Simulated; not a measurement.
Species: Pa III. Configuration: [Rn] 5f2 6d1. Method: Dirac Kohn-Sham, exchange-only PBE, spin-unpolarised, spherical densities, finite nucleus; open shells fill j = l - 1/2 first; Fermi nuclear charge, rms radius 5.6995 fm; computed with a radial shooting solver on a logarithmic mesh with Libxc functionals. Some entries of the table are withheld. Estimate them.

| orbital | occ. | eigenvalue (hartree) | <r^2> (bohr^2) |
|---|---|---|---|
| 1s1/2 | 2 | -4139.510 | 0.0002703 |
| 2s1/2 | 2 | -770.2887 | 0.003988 |
| 2p1/2 | 2 | -743.2358 | 0.002751 |
| 2p3/2 | 4 | -610.0151 | 0.003918 |
| 3s1/2 | 2 | -193.9868 | 0.02579 |
| 3p1/2 | 2 | -181.5295 | 0.02317 |
| 3p3/2 | 4 | -150.9275 | 0.02931 |
| 3d3/2 | 4 | (1) | 0.02203 |
| 3d5/2 | 6 | (2) | 0.02367 |
| 4s1/2 | 2 | -49.33828 | 0.1200 |
| 4p1/2 | 2 | -43.71453 | 0.1198 |
| 4p3/2 | 4 | -35.78201 | 0.1477 |
| 4d3/2 | 4 | (3) | 0.1477 |
| 4d5/2 | 6 | (4) | 0.1566 |
| 4f5/2 | 6 | -13.37790 | 0.1518 |
| 4f7/2 | 8 | -13.00062 | 0.1564 |
| 5s1/2 | 2 | -11.17208 | 0.5217 |
| 5p1/2 | 2 | (5) | 0.5690 |
| 5p3/2 | 4 | (6) | 0.7025 |
| 5d3/2 | 4 | (7) | 0.9041 |
| 5d5/2 | 6 | (8) | 0.9630 |
| 6s1/2 | 2 | -2.08748 | 2.561 |
| 6p1/2 | 2 | -1.46891 | 3.230 |
| 6p3/2 | 4 | -1.16886 | 4.175 |
| 5f5/2 | 2 | -0.51371 | 3.004 |
| 6d3/2 | 1 | -0.49518 | 9.253 |
| 5f7/2 | 0 | -0.48773 | 3.211 |
| 6d5/2 | 0 | -0.47344 | 10.01 |

Answer. 
(1) 3d3/2 eigenvalue (hartree): -130.8495
(2) 3d5/2 eigenvalue (hartree): -124.6022
(3) 4d3/2 eigenvalue (hartree): -26.72874
(4) 4d5/2 eigenvalue (hartree): -25.26500
(5) 5p1/2 eigenvalue (hartree): -9.00599
(6) 5p3/2 eigenvalue (hartree): -7.16020
(7) 5d3/2 eigenvalue (hartree): -3.97914
(8) 5d5/2 eigenvalue (hartree): -3.70710

The calculation behind this took 0.23 s of wall time on one thread (processor not recorded).
